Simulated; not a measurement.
Reactions of C₄H₇Al (`C[C]1=C[CH2][AlH]1`).

Program: an electronic-structure code. Geometries: PBE0-D4/def2-TZVP. ΔE: electronic, gas phase. CCSD(T)/CBS is the MP2 limit (def2-TZVPP, def2-QZVPP) plus CCSD(T) − MP2 in def2-TZVPP, frozen cores. This one scheme is used for every species, atoms too. Functionals use def2-TZVPP. Open shells (•) are unrestricted, without spin–orbit coupling. Spin–orbit coupling would lower the free atoms: a little for Al, C.

```json
{"reaction": "`C[C]1=C[CH2][AlH]1` → Al• + 4 C• + 7 H•", "CCSD(T)/CBS(def2) (kJ/mol)": "4688"}
{"reaction": "`C[C]1=C[CH2][AlH]1` + H–F → `F[C]1=C[CH2][AlH]1` + CH₄", "CCSD(T)/CBS(def2) (kJ/mol)": "42"}
{"reaction": "`C[C]1=C[CH2][AlH]1` → `C[C]1([AlH2])C=C1`", "CCSD(T)/CBS(def2) (kJ/mol)": "198"}
{"reaction": "`C[C]1=C[CH2][AlH]1` → `CC1=[C]([AlH2])C1`", "CCSD(T)/CBS(def2) (kJ/mol)": "?"}
```

(1) Fill in the missing values. (Best estimate.)

Largest T1 diagnostic: 0.018, for Al•.

Results:

(1) The program gave: `C[C]1=C[CH2][AlH]1` → `CC1=[C]([AlH2])C1`: +123.1 kJ/mol.

Wall times of runs on species here: CCSD(T)/def2-TZVPP single point (6 runs), 0.25 s to 2.3 min each. They ran on 2 to 4 threads of Arm Neoverse V1 or Arm Neoverse V2 (where recorded). Some shared hosts; development build.
